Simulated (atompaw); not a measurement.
Pseudopotential generation for thorium (Th): PAW (atompaw), PBE, scalar-relativistic.

thorium (Th), PAW, made with atompaw 4.2.0.5 (PBE, scalar-relativistic). Core [Rn], reference 5f0 6d2 7s1 7p0 (charge +1). Waves: 7s (bound): rc 3.00 bohr; 7s channel at -0.35 Ry: rc 3.00 bohr; 7p (bound, empty): rc 3.00 bohr; 7p channel at 0.9 Ry: rc 3.00 bohr; 6d (bound): rc 3.00 bohr; 6d channel at 0.25 Ry: rc 3.00 bohr; 5f (bound, empty): rc 3.00 bohr; 5f channel at -0.05 Ry: rc 1.15 bohr. Local part: bessel scheme, radius 2.60 bohr. Core correction: smooth core density matched at 1.80 bohr. Augmentation charge: besselshape compensation charge, radius 2.45 bohr; PAW radius 3.00 bohr; waves and projectors: custom rrkj gramschmidtortho.

(1) Does the generator finish with these settings?

Results:

(1) No. atompaw 4.2.0.5 stopped with "atompaw: The overlap operator has at least one negative eigenvalue!": the overlap operator built from these waves and projectors is not positive definite.

Timing: the atompaw run behind this lasted 10 s of wall time on one thread (processor not recorded).
